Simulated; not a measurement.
`CC(C)[O][Cd][OH]` + `[NH2][Ga]([Cl])[Cl]` → `CC(C)[NH][Ga]([Cl])[Cl]` + `[OH][Cd][OH]`  (substitution at a C–O bond)

Gas-phase electronic energies from the program, PBE0-D4/def2-TZVP geometries. CCSD(T)/CBS adds triple-zeta CCSD(T) − MP2 to the extrapolated MP2 energy (def2 sets, frozen cores). Elements past krypton have def2 core potentials. For Cd, Ga outer-core shells are correlated without core-valence functions, which leaves a few kJ/mol of doubt a bond. Scalar relativity is left out up to krypton. One conformer a species, not always the lowest.

```csv
species,MP2/def2-TZVPP energy (Eh)
`CC(C)[O][Cd][OH]`,-436.68798
`[NH2][Ga]([Cl])[Cl]`,-2898.87199
`CC(C)[NH][Ga]([Cl])[Cl]`,-3016.53377
`[OH][Cd][OH]`,-319.03274
```

Q: Work out ΔE.

A: ΔE = (-3016.53377) + (-319.03274) − (-436.68798) − (-2898.87199) = -0.00654 Eh = -0.18 eV. CCSD(T)/CBS gives -0.16 eV.

Largest T1 diagnostic among the species: 0.017.

Leaving LDA and LC-ωPBE aside and taking each functional with its dispersion term where it has one, the values, not all of them listed here, spread over 0.09 eV, from revPBE-D4 to B97M-V. At CCSD(T), def2-SVP lies +0.12 eV from the extrapolated value and def2-TZVPP +0.03 eV.

Wall times of runs on species here: PBE0-D4/def2-TZVP vibrational analysis (4 runs), 11 s to 4.8 min each. They ran on 2 to 4 threads of various AMD EPYC and Arm Neoverse processors, plus one NVIDIA H100 GPU for 2 of the runs. Shared hosts and GPUs; development build.
